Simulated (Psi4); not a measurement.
The Psi4 input:
```
memory 2 GB

molecule mol {
0 1
Se   -0.002122    0.055731   -0.001401
H    -1.585231   -1.612170    0.028969
H     1.063712   -0.908138    0.030069
}

set {
  basis 6-31g*
  reference rhf
}

energy('scf')
print_variables()
```

**Question.** What does this run give for the nuclear repulsion energy, number of basis functions, dipole moment, total energy?

**Answer.** 
```yaml
nuclear_repulsion_energy: 20.5337 Eh
number_of_basis_functions: 39
dipole_moment: 0.85 D
total_energy: -2399.957837 Ha
```
